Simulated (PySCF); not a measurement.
**Simulated absorption spectrum**

In(NH2tBu)Cl3, C4H11Cl3InN.
SMILES: `CC(C)(C)[NH2]->[In]([Cl])([Cl])[Cl]`

The calculation used TDDFT wB97X-D/def2-SVPD, vertical, gas phase, core orbitals frozen in the response, def2 core potentials past Kr in PySCF 2.14.0, density-fitted response routines. Geometry: PBE0-D3(BJ)/def2-SVP; no solvent, vibrations or thermal averaging. Spin–orbit coupling is left out.

Computed states:

| state | E (eV) | f |
| --- | --- | --- |
| S1 | 5.83 | 0.0001 |
| S2 | 5.96 | 0.0042 |
| S3 | 5.99 | 0.029 |
| S4 | 6.05 | 0.062 |
| S5 | 6.09 | 0.082 |
| S6 | 6.13 | 0.094 |
| S7 | 7.53 | 0.191 |
| S8 | 7.60 | 0.208 |
| S9 | 7.80 | 0.091 |
| S10 | 8.10 | 0.0086 |

Each state is given a Gaussian of 0.4 eV full width at half maximum, with ε(max) = 2.175×10⁸ f / Δν̃ (Δν̃ the width in cm⁻¹). The cross-section is σ = 3.8235×10⁻²¹ ε cm², given in Mb (10⁻¹⁸ cm²). The width is an assumption, not a result. The curve ends short of the highest state used, and states not computed would add to its high-energy end.

(1) Give the broadened spectrum and its maxima.

(2) Coming from long wavelengths, where does ε first pass 100 L mol⁻¹ cm⁻¹?

(3) On this curve, what absorbance would a 10⁻⁵ mol/L sample give at 222 nm over a 1 cm path?

Answers

(1) 
(λ (nm), σ (Mb)): (165.4, 97.60), (166.7, 78.86), (168.0, 57.57), (169.3, 38.05), (170.6, 22.84), (171.9, 12.50), (173.2, 6.26), (174.5, 2.88), (175.8, 1.22), (177.1, 0.48), (178.5, 0.16), (179.8, 0.06), (181.1, 0.02), (182.4, 0.02), (183.7, 0.05), (185.0, 0.13), (186.3, 0.32), (187.6, 0.73), (188.9, 1.55), (190.2, 3.05), (191.5, 5.56), (192.8, 9.44), (194.1, 14.94), (195.4, 22.13), (196.7, 30.77), (198.0, 40.24), (199.3, 49.63), (200.6, 57.86), (201.9, 63.91), (203.2, 67.04), (204.5, 66.92), (205.8, 63.70), (207.1, 57.93), (208.4, 50.43), (209.7, 42.09), (211.0, 33.75), (212.3, 26.04), (213.6, 19.36), (214.9, 13.90), (216.2, 9.64), (217.5, 6.47), (218.8, 4.21), (220.1, 2.66), (221.4, 1.63), (222.7, 0.97), (224.1, 0.54), (225.4, 0.31), (226.7, 0.17), (228.0, 0.09), (229.3, 0.05), (230.6, 0.02), (231.9, 0.01), (233.2, 0.01), (234.5, 0.00), (235.8, 0.00), (237.1, 0.00)

Maxima: 204 nm (6.08 eV), ε about 18000, made up of S4 (23%), S5 (31%) and S6 (35%) (ε in L mol⁻¹ cm⁻¹; maxima over ε = 5, shares over 10%). At its high-energy end, 7.50 eV, the curve is still rising (ε about 26000, from S7 and S8).

(2) At about 225 nm (5.51 eV), 0.32 eV below S1.

(3) 222 nm is 5.585 eV, where ε is about 340 L mol⁻¹ cm⁻¹, so A = ε c l ≈ 0.0034 (Beer–Lambert, with the gas-phase spectrum and the assumed width).

Time and hardware: the TDDFT wB97X-D/def2-SVPD run behind this (20 atoms in its input) took 6.2 min of wall time on one thread of Intel Xeon at 2.5 GHz, with a peak memory of 1.7 GiB. The host was shared with other jobs.
